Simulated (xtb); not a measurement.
C5H16N3Si (SMILES C[N][SiH](N(C)C)N(C)C), doublet, at a GFN2-xTB geometry; GFN2-xTB with ALPB(acetonitrile) (xtb 6.7.1).

Here is a job for xtb.
```
$ xtb mol.xyz --gfn 2 --uhf 1 --alpb acetonitrile --json

# file mol.xyz
25

C     -0.58603532     2.84199175    -0.30860513
N     -0.77325389     1.45884864    -0.49758314
Si    -0.31609404     0.18977654     0.48854006
N     -0.99614097    -1.21302385    -0.25631308
C     -2.27601054    -1.13612976    -0.89264503
C     -0.69106025    -2.51509937     0.25636449
N      1.42787167    -0.04160229     0.38868197
C      2.03486924    -0.60846799    -0.77782973
C      2.26430076     0.89217977     1.06958990
H     -1.03280564     3.22133306     0.61865679
H     -1.00804880     3.37977101    -1.16277992
H      0.48553630     3.08491704    -0.26505166
H     -0.50377803     0.17048094     1.95346205
H     -3.09516787    -1.31053872    -0.18244848
H     -2.34861457    -1.88699442    -1.68515268
H     -2.38761198    -0.14248525    -1.31535587
H     -1.43316647    -2.84431024     0.99642341
H      0.28743743    -2.50214945     0.72777611
H     -0.68498878    -3.24950187    -0.55665588
H      2.86037887    -1.26862737    -0.48826881
H      1.29058861    -1.18251521    -1.32089627
H      2.44030214     0.16610693    -1.43958838
H      1.77538119     1.22025957     1.98306097
H      2.46947953     1.77831940     0.45142311
H      3.22467401     0.43265941     1.32108733
```

What the program printed (banner, timings and long lists left out):

```
   ID    Z sym.   atoms
    1    6 C      1, 5, 6, 8, 9
    2    7 N      2, 4, 7
    3   14 Si     3
    4    1 H      10-25

           -------------------------------------------------
          |                Calculation Setup                |
           -------------------------------------------------

           -------------------------------------------------
          |                 G F N 2 - x T B                 |
           -------------------------------------------------

      * Solvation model:               ALPB
        Solvent                        acetonitrile
        Parameter file                 internal GFN2-xTB/ALPB
        Dielectric constant                3.7500E+01
        Reference state                gsolv [1 M gas/solution]
        Free energy shift                  5.1987E-03 Eh       3.2622E+00 kcal/mol
        Temperature                        2.9815E+02 K
        Density                            7.8600E-01 kg/L
        Solvent mass                       4.1050E+01 g/mol
        Interaction kernel             P16
        Born radius scaling (c1)           1.7214E+00
        Born radii integrator          GBOBC
        Born offset                        0.0000E+00 a0       0.0000E+00 AA
        H-bond correction              true
        Ion screening                  false
        Surface tension                    1.0000E-05 Eh       1.5569E+01 dyn/cm
        Grid points                               230 per atom

          ...................................................
          :                      SETUP                      :
          :.................................................:
          :  # basis functions                  58          :
          :  # atomic orbitals                  57          :
          :  # shells                           35          :
          :  # electrons                        55          :
          :  max. iterations                   250          :
          :  Hamiltonian                  GFN2-xTB          :
          :  restarted?                      false          :
          :  GBSA solvation                   true          :
          :  PC potential                    false          :
          :  electronic temp.          300.0000000     K    :
          :  accuracy                    1.0000000          :
          :  -> integral cutoff          0.2500000E+02      :
          :  -> integral neglect         0.1000000E-07      :
[...]
         :: total energy             -29.362796338560 Eh    ::
[...]
                            13 H    0.853
     4   7 N    3.309 --     5 C    1.053     6 C    1.052     3 Si   0.942
     5   6 C    3.983 --     4 N    1.053    16 H    0.984    15 H    0.976
                            14 H    0.972
     6   6 C    3.985 --     4 N    1.052    18 H    0.991    19 H    0.973
                            17 H    0.973
     7   7 N    3.337 --     9 C    1.064     8 C    1.050     3 Si   0.863
                             2 N    0.172
     8   6 C    3.981 --     7 N    1.050    21 H    0.984    22 H    0.969
                            20 H    0.964
     9   6 C    3.985 --     7 N    1.064    23 H    0.992    25 H    0.967
                            24 H    0.961
    10   1 H    0.997 --     1 C    0.968
    11   1 H    0.995 --     1 C    0.967
    12   1 H    0.991 --     1 C    0.932
    13   1 H    0.989 --     3 Si   0.853
    14   1 H    0.996 --     5 C    0.972
    15   1 H    0.997 --     5 C    0.976
    16   1 H    0.997 --     5 C    0.984
    17   1 H    0.996 --     6 C    0.973
    18   1 H    0.998 --     6 C    0.991
    19   1 H    0.997 --     6 C    0.973
    20   1 H    0.995 --     8 C    0.964
    21   1 H    0.997 --     8 C    0.984
    22   1 H    0.997 --     8 C    0.969
    23   1 H    0.999 --     9 C    0.992
    24   1 H    0.997 --     9 C    0.961
    25   1 H    0.995 --     9 C    0.967
 ---------------------------------------------------------------------------

Topologies differ in total number of bonds
Writing topology from bond orders to xtbtopo.mol

molecular dipole:
                 x           y           z       tot (Debye)
 q only:        0.527      -0.006       0.117
   full:        0.795      -0.183       0.306       2.214
molecular quadrupole (traceless):
                xx          xy          yy          xz          yz          zz
 q only:        0.870       0.605       1.376       0.134       1.239      -2.246
  q+dip:        0.805       2.060       1.311      -0.915       0.709      -2.116
   full:        2.411       3.279       2.606      -0.683       2.196      -5.017

           -------------------------------------------------
          | TOTAL ENERGY              -29.362796338560 Eh   |
          | GRADIENT NORM               0.003784581824 Eh/α |
          | HOMO-LUMO GAP               5.832998045776 eV   |
           -------------------------------------------------

normal termination of xtb
```
